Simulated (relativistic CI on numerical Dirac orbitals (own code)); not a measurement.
## Calculated levels, Rf⁹⁴⁺

Computed by Dirac-Coulomb-Breit CI, separate exchange-only KLI orbitals for each configuration, QED by a radiative potential, unscaled Slater integrals (own radial code, finite nucleus).

Configuration list (outside the closed core 1s2): 2s²2p⁶, 2s²2p⁵3s, 2s²2p⁵3p, 2s²2p⁵3d, 2s2p⁶3s, 2s2p⁶3p, 2s²2p⁵4s, 2s2p⁶3d, 2s²2p⁵4p, 2s²2p⁵4d, 2s²2p⁵4f, 2s²2p⁴3s², 2s²2p⁴3s3p, 2s²2p⁵5s, 2s²2p⁴3s3d, 2s²2p⁵5p, 2s²2p⁴3p², 2s²2p⁵5d, 2s²2p⁵5f, 2s²2p⁵5g, 2s²2p⁴3p3d, 2s2p⁶4s, 2s2p⁵3s², 2s²2p⁴3d², 2s2p⁶4p, 2s2p⁶4d, 2s2p⁵3s3p, 2s2p⁶4f, 2s2p⁵3s3d, 2s2p⁵3p², 2s2p⁵3p3d, 2s2p⁶5s, 2s2p⁶5p, 2s2p⁶5d, 2s2p⁶5f, 2s2p⁶5g. Levels of other configurations are missing.

| No. | Configuration | Term | J | E (eV) | % | Next component (%) | Landé g | Lifetime (s) |
| --- | --- | --- | --- | --- | --- | --- | --- | --- |
| 1 | 2s²2p⁶ | ¹S | 0 | 0.0 | 100 |  |  |  |
| 2 | 2s²2p⁵3s | ³P° | 2 | 16116.7 | 100 |  | 1.435 | 9.49e-12 |
| 3 | 2s²2p⁵3s | ¹P° | 1 | 16131.5 | 67 | 33 ³P° | 1.087 | 1.07e-15 |
| 4 | 2s²2p⁵3p | ³D | 2 | 16379.1 | 50 | 33 ¹D | 1.101 | 1.43e-13 |
| 5 | 2s²2p⁵3p | ³P | 1 | 16380.3 | 50 | 30 ³S | 1.426 | 7.10e-13 |
| 6 | 2s²2p⁵3p | ³D | 3 | 18444.0 | 100 |  | 1.282 | 1.70e-14 |
| 7 | 2s²2p⁵3p | ¹P | 1 | 18446.0 | 56 | 37 ³S | 1.278 | 1.72e-14 |
| 8 | 2s²2p⁵3p | ³P | 2 | 18466.8 | 67 | 33 ¹D | 1.282 | 1.47e-14 |
| 9 | 2s²2p⁵3p | ¹S | 0 | 18561.9 | 65 | 35 ³P |  | 1.46e-14 |
| 10 | 2s²2p⁵3d | ³P° | 0 | 18692.1 | 100 |  |  | 2.39e-14 |
| 11 | 2s²2p⁵3d | ³F° | 3 | 18699.2 | 53 | 40 ¹F° | 1.015 | 2.36e-14 |
| 12 | 2s²2p⁵3d | ³P° | 1 | 18705.2 | 58 | 37 ³D° | 1.051 | 1.13e-15 |
| 13 | 2s²2p⁵3d | ³D° | 2 | 18716.8 | 54 | 19 ¹D° | 1.018 | 2.31e-14 |
| 14 | 2s²2p⁵3d | ³F° | 4 | 19106.5 | 100 |  | 1.205 | 7.56e-13 |
| 15 | 2s²2p⁵3d | ¹D° | 2 | 19120.3 | 47 | 42 ³P° | 1.176 | 2.80e-13 |
| 16 | 2s²2p⁵3d | ³D° | 3 | 19134.9 | 71 | 27 ¹F° | 1.198 | 7.19e-13 |
| 17 | 2s²2p⁵3d | ¹P° | 1 | 19174.7 | 62 | 26 ³P° | 1.070 | 8.65e-17 |
| 18 | 2s²2p⁵3s | ³P° | 0 | 23439.3 | 100 |  |  | 2.65e-13 |
| 19 | 2s²2p⁵3s | ³P° | 1 | 23441.4 | 67 | 33 ¹P° | 1.254 | 4.44e-15 |
| 20 | 2s²2p⁵3p | ³D | 1 | 23684.2 | 74 | 22 ¹P | 0.587 | 2.78e-13 |
| 21 | 2s²2p⁵3p | ³P | 0 | 23781.7 | 65 | 34 ¹S |  | 1.04e-13 |
| 22 | 2s²2p⁵4s | ³P° | 2 | 23974.1 | 100 |  | 1.440 | 2.32e-15 |
| 23 | 2s²2p⁵4s | ¹P° | 1 | 23978.9 | 67 | 33 ³P° | 1.082 | 1.23e-15 |
| 24 | 2s²2p⁵4p | ³D | 2 | 24079.7 | 50 | 33 ¹D | 1.106 | 1.94e-15 |
| 25 | 2s²2p⁵4p | ³P | 1 | 24080.0 | 50 | 30 ³S | 1.422 | 1.83e-15 |
| 26 | 2s2p⁶3s | ³S | 1 | 24284.9 | 100 |  | 1.920 | 1.33e-15 |
| 27 | 2s2p⁶3s | ¹S | 0 | 24353.8 | 99 |  |  | 1.36e-15 |
| 28 | 2s2p⁶3p | ³P° | 1 | 24548.2 | 67 | 33 ¹P° | 1.255 | 3.22e-16 |
| 29 | 2s2p⁶3p | ³P° | 0 | 24552.8 | 100 |  |  | 1.26e-15 |
| 30 | 2s²2p⁵4p | ³D | 3 | 24924.9 | 100 |  | 1.289 | 6.23e-15 |

Energies count from the lowest computed level; ° marks odd parity; lifetimes are radiative, by E1, M1, E2, M2 decay to levels of this space only.

The mean weight of the leading LS term, summed over parents, in these 30 levels is 75 %, and that of the leading jj configuration (from the same eigenvectors) 100 %, so jj coupling describes them better and the LS labels are nominal.

At this charge energies of transitions that change n are usually good to better than 1 %, and those within a shell (Δn = 0) to a few per cent.

LS names give the leading component of a level, which can be under half, so a name can repeat, a term be missing and a line seem to break the LS rules.

Cost: the calculation behind this needed 1.9 s on one thread (processor not recorded).
